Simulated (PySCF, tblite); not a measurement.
Isomers of CH3N2OSi (doublet state), one GFN2-xTB conformer each. Single-point energies are computed at B3LYP/pcH-1 (PySCF, gas phase, no added dispersion term), electronic only. GFN2-xTB treats the open shell by occupation alone, and not every SCF solution was tested for stability.

Question: Rank them by B3LYP/pcH-1 energy, lowest first (kJ/mol).
A. `[N:1]#[C:2][Si:3]([NH2:4])[OH:5]` (doublet state) with C2–Si3–N4–H 174° and -46°, C2–Si3–O5–H -76°
B. `[N:1]#[C:2][Si@H:3]([NH:4])[OH:5]` (doublet state) with C2–Si3–N4–H 79°, C2–Si3–O5–H -48°

Answer: A (0.0), B (106.0).

GFN2-xTB itself gives, in the same order: 0.0, 68.4. Both levels put the same isomer lowest.

Q: What happens when harmonic zero-point energies from GFN2-xTB frequencies are added?

A: 
```json
{"SMILES": "N#C[Si](N)O", "ZPE (kJ/mol)": "122.7", "electronic (kJ/mol)": "0.0", "with ZPE (kJ/mol)": "0.0"}
{"SMILES": "N#C[Si@H]([NH])O", "ZPE (kJ/mol)": "110.6", "electronic (kJ/mol)": "106.0", "with ZPE (kJ/mol)": "93.9"}
```

The zero-point energies span 12.1 kJ/mol. The order is unchanged.

Wall time of the runs with 8 atoms in the input: PySCF (2 runs), 17 to 19 s each. They ran on one thread of Arm Neoverse V1 or Arm Neoverse V2. The hosts were shared with other jobs, which can slow a run.
